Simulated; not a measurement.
Harmonic frequencies (cm⁻¹) at PBE0-D4/def2-TZVP from the program: 457, 618, 619, 666, 668, 767, 840, 878, 974, 1058, 1360, 2217, 2225, 2701, 3595.

Problem. Which molecule is it?
A. `B1N[SiH2]1`
B. `C[SiH](F)P`
C. `[Br][SbH][Br]`
D. `C1NCS1`

Solution. A.

Wall times of runs on species here: PBE0-D4/def2-TZVP vibrational analysis (4 runs), 46 s to 2.9 min each. They ran on 2 threads of Arm Neoverse V1 or Intel Xeon Platinum 8488C. Shared hosts; development build.
